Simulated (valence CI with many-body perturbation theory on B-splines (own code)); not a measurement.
**Level structure of Cn80+**

Method: relativistic CI+MBPT: four valence electrons over a frozen Dirac-Fock core [Ar] 3d10, radial functions for each j: 11 s, 11 p, 10 d, 8 f, 5 g, 2 h, with the one-electron correlation potential Σ1, the two-electron term Σ2, the three-electron term Σ3, Breit, model QED; selected CI, second order for the rest, scaled by the run's own slope (own B-spline code, finite nucleus).

No measured spectrum was set against this ion. As an estimate, large intervals hold to a few tenths of a per cent, small ones and those within an open d or f shell to about a per cent. Among the levels kept, up to 630 cm⁻¹ of a level comes from second order outside the variational space, and about a tenth of that is noise between levels of different J, which matters for small intervals. The start configuration was taken from a lighter ion of the sequence.

Levels 136 to 173 of 173, with energies above the lowest level, (4s^2 4p1/2^2) J=0. "Leading %" is the weight of the configuration and term that name the level; weights of strongly mixed levels are sums over their largest components and can fall short. In the jj column 3d3/2^4 stands for four electrons in 3d with j = 3/2. Lifetimes count E1, E2, E3, M1 and M2 decay at the calculated energies, and are blank where another channel may lead or the interval is too uncertain; long ones can be off by a factor of two.

| No. | Configuration | Term | J | E (× 10³ cm⁻¹) | Leading % | Second component | Leading jj | Lifetime |
| --- | --- | --- | --- | --- | --- | --- | --- | --- |
| 136 | 4p2 4d2 | 3P | 0 | 23753 | 59 | 24 % 4p2 4d2 5D | 4p1/2^2 4d3/2^2 (99 %) | 1.74 ps |
| 137 | 4s 4p2 4f | 1F° | 3 | 23783 | 10 | 9 % 4s 4p2 4f 5F° | 4s 4p1/2 4p3/2 4f5/2 (40 %) | 35.9 fs |
| 138 | 4s 4p2 4f | 3H° | 6 | 23832 | 64 | 35 % 4s 4p2 4f 5G° | 4s 4p1/2 4p3/2 4f7/2 (99 %) | 1.28 ps |
| 139 | 4s 4p2 4f | 3F° | 2 | 23850 | 35 | 25 % 4s 4p2 4f 3D° | 4s 4p1/2 4p3/2 4f7/2 (93 %) | 406 fs |
| 140 | 4s 4p2 4f | 3F° | 4 | 23868 | 58 | 14 % 4s 4p2 4f 1G° | 4s 4p1/2 4p3/2 4f7/2 (95 %) | 498 fs |
| 141 | 4s 4p2 4f | 3G° | 5 | 23871 | 62 | 15 % 4s 4p2 4f 1H° | 4s 4p1/2 4p3/2 4f7/2 (92 %) | 922 fs |
| 142 | 4s 4p2 4f | 1F° | 3 | 23906 | 34 | 20 % 4s 4p2 4f 3D° | 4s 4p1/2 4p3/2 4f7/2 (96 %) | 366 fs |
| 143 | 4s 4p2 4f | 1D° | 2 | 23966 | 41 | 21 % 4s 4p2 4f 3F° | 4s 4p1/2 4p3/2 4f7/2 (94 %) | 267 fs |
| 144 | 4s2 4p 5s | 3P° | 0 | 24005 | 100 |  | 4s^2 4p1/2 5s (100 %) | 11.2 fs |
| 145 | 4s 4p2 4f | 1P° | 1 | 24010 | 41 | 37 % 4s 4p2 4f 3D° | 4s 4p1/2 4p3/2 4f7/2 (93 %) | 428 fs |
| 146 | 4s2 4p 5s | 3P° | 1 | 24021 | 66 | 33 % 4s2 4p 5s 1P° | 4s^2 4p1/2 5s (99 %) | 9.69 fs |
| 147 | 4s 4p2 4f | 1G° | 4 | 24027 | 34 | 21 % 4s 4p2 4f 3G° | 4s 4p1/2 4p3/2 4f7/2 (91 %) | 50.7 fs |
| 148 | 4s 4p2 4f | 3G° | 5 | 24029 | 40 | 28 % 4s 4p2 4f 1H° | 4s 4p1/2 4p3/2 4f7/2 (96 %) | 47.0 fs |
| 149 | 4s 4p2 4f | 3D° | 3 | 24033 | 47 | 13 % 4s 4p2 4f 3G° | 4s 4p1/2 4p3/2 4f7/2 (90 %) | 41.7 fs |
| 150 | 4s 4p2 4f | 3G° | 4 | 24046 | 32 | 22 % 4s 4p2 4f 3F° | 4s 4p1/2 4p3/2 4f7/2 (98 %) | 29.9 fs |
| 151 | 4s 4p2 4f | 3P° | 2 | 24064 | 39 | 28 % 4s 4p2 4f 3D° | 4s 4p1/2 4p3/2 4f7/2 (94 %) | 48.5 fs |
| 152 | 4s 4p2 4f | 3F° | 3 | 24103 | 38 | 22 % 4s 4p2 4f 1F° | 4s 4p1/2 4p3/2 4f7/2 (97 %) | 32.4 fs |
| 153 | 4s2 4d 4f | 3H° | 4 | 24207 | 79 | 14 % 4s2 4d 4f 1G° | 4s^2 4d3/2 4f5/2 (94 %) | 23.3 fs |
| 154 | 4s2 4d 4f | 3F° | 2 | 24270 | 54 | 30 % 4s2 4d 4f 1D° | 4s^2 4d3/2 4f5/2 (93 %) | 21.1 fs |
| 155 | 4s2 4d 4f | 3G° | 3 | 24359 | 68 | 21 % 4s2 4d 4f 1F° | 4s^2 4d3/2 4f5/2 (94 %) | 22.3 fs |
| 156 | 4s2 4d 4f | 3D° | 1 | 24450 | 42 | 34 % 4s2 4d 4f 1P° | 4s^2 4d3/2 4f5/2 (95 %) | 21.7 fs |
| 157 | 4s 4p 4d2 | 5D° | 4 | 24645 | 33 | 18 % 4s 4p 4d2 5F° | 4s 4p1/2 4d5/2^2 (95 %) | 185 fs |
| 158 | 4s 4p 4d2 | 3D° | 2 | 24713 | 26 | 18 % 4s 4p 4d2 3P° | 4s 4p1/2 4d5/2^2 (97 %) | 208 fs |
| 159 | 4s2 4d 4f | 3G° | 4 | 24721 | 36 | 27 % 4s2 4d 4f 1G° | 4s^2 4d3/2 4f7/2 (92 %) | 22.6 fs |
| 160 | 4s 4p 4d2 | 3G° | 5 | 24750 | 40 | 20 % 4s 4p 4d2 5G° | 4s 4p1/2 4d5/2^2 (95 %) | 228 fs |
| 161 | 4s2 4d 4f | 3F° | 3 | 24764 | 45 | 32 % 4s2 4d 4f 3D° | 4s^2 4d3/2 4f7/2 (92 %) | 22.8 fs |
| 162 | 4s2 4d 4f | 3H° | 5 | 24781 | 60 | 24 % 4s2 4d 4f 1H° | 4s^2 4d3/2 4f7/2 (92 %) | 25.3 fs |
| 163 | 4s 4p3 | 3P° | 2 | 24820 | 47 | 19 % 4s 4p3 5S° | 4s 4p3/2^3 (92 %) | 36.4 fs |
| 164 | 4s 4p 4d2 | 3D° | 3 | 24820 | 29 | 23 % 4s 4p 4d2 3F° | 4s 4p1/2 4d5/2^2 (97 %) | 203 fs |
| 165 | 4s2 4d 4f | 3P° | 2 | 24822 | 46 | 26 % 4s2 4d 4f 3D° | 4s^2 4d3/2 4f7/2 (84 %) | 23.3 fs |
| 166 | 4s2 4p 5p | 3D | 1 | 24842 | 74 | 22 % 4s2 4p 5p 1P | 4s^2 4p1/2 5p1/2 (100 %) | 21.3 fs |
| 167 | 4s 4p 4d2 | 3P° | 0 | 24857 | 75 | 19 % 4s 4p 4d2 5D° | 4s 4p1/2 4d5/2^2 (98 %) | 216 fs |
| 168 | 4s 4p 4d2 | 3G° | 4 | 24880 | 28 | 18 % 4s 4p 4d2 1G° | 4s 4p1/2 4d5/2^2 (96 %) | 185 fs |
| 169 | 4s 4p 4d2 | 3F° | 2 | 24892 | 25 | 23 % 4s 4p 4d2 1D° | 4s 4p1/2 4d5/2^2 (94 %) | 148 fs |
| 170 | 4s 4p 4d2 | 3D° | 3 | 24902 | 35 | 17 % 4s 4p 4d2 3F° | 4s 4p1/2 4d5/2^2 (94 %) | 125 fs |
| 171 | 4s 4p 4d2 | 3D° | 1 | 24904 | 30 | 16 % 4s 4p 4d2 3P° | 4s 4p1/2 4d5/2^2 (97 %) | 177 fs |
| 172 | 4s2 4p 5p | 3P | 0 | 24961 | 67 | 33 % 4s2 4p 5p 1S | 4s^2 4p1/2 5p1/2 (100 %) | 21.3 fs |
| 173 | 4s 4p 4d2 | 3P° | 1 | 24980 | 47 | 19 % 4s 4p 4d2 1P° | 4s 4p1/2 4d5/2^2 (98 %) | 195 fs |

Where two levels of one J and parity lie close, their mixing, g and order are uncertain.

The calculation behind this took 2.4 min of wall time on one thread of Arm Neoverse V2. The host was shared, so the time is rough.
